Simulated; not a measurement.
Fm XIV, configuration [Hg] 5f5 6p2 (the NIST ground configuration). Calculated with a radial shooting solver on a logarithmic mesh with Libxc functionals: Dirac Kohn-Sham, exchange-only PBE, spin-unpolarised, spherical densities, finite nucleus; open shells fill j = l - 1/2 first; Fermi nuclear charge, rms radius 5.89 fm (estimated from 0.836 A^(1/3) + 0.57 fm).

Unscreened Slater integrals over Kohn-Sham orbitals (eV). Large and small components are both included. Empty in this configuration: 5f7/2.

F0(5f5/2,5f5/2): 28.283
F2(5f5/2,5f5/2): 14.645
F4(5f5/2,5f5/2): 9.8292
F0(5f5/2,6p1/2): 23.270
G2(5f5/2,6p1/2): 6.4000
F0(5f5/2,6s1/2): 24.180
G3(5f5/2,6s1/2): 6.4505
F0(5f5/2,5d5/2): 30.520
F2(5f5/2,5d5/2): 15.638
F4(5f5/2,5d5/2): 10.487
G1(5f5/2,5d5/2): 19.358
G3(5f5/2,5d5/2): 12.213
G5(5f5/2,5d5/2): 8.8165
F0(5f5/2,5f7/2): 28.075
F2(5f5/2,5f7/2): 14.543
F4(5f5/2,5f7/2): 9.7604
G2(5f5/2,5f7/2): 14.514
G4(5f5/2,5f7/2): 9.7441
G6(5f5/2,5f7/2): 7.2624
F0(6p1/2,6p1/2): 20.809
F0(6p1/2,6s1/2): 21.366
G1(6p1/2,6s1/2): 14.893
F0(6p1/2,5d5/2): 24.295
G3(6p1/2,5d5/2): 3.5253
F0(6p1/2,5f7/2): 23.173
G4(6p1/2,5f7/2): 5.1280
F0(6s1/2,6s1/2): 21.991
F0(6s1/2,5d5/2): 25.349
G2(6s1/2,5d5/2): 4.6976
F0(6s1/2,5f7/2): 24.070
G3(6s1/2,5f7/2): 6.6205
F0(5d5/2,5d5/2): 33.479
F2(5d5/2,5d5/2): 17.762
F4(5d5/2,5d5/2): 12.184
F0(5d5/2,5f7/2): 30.250
F2(5d5/2,5f7/2): 15.441
F4(5d5/2,5f7/2): 10.334
G1(5d5/2,5f7/2): 19.070
G3(5d5/2,5f7/2): 12.020
G5(5d5/2,5f7/2): 8.6753
F0(5f7/2,5f7/2): 27.873
F2(5f7/2,5f7/2): 14.450
F4(5f7/2,5f7/2): 9.7004
F6(5f7/2,5f7/2): 7.2300

Run time: the run behind this took 0.19 s on one thread (processor not recorded).
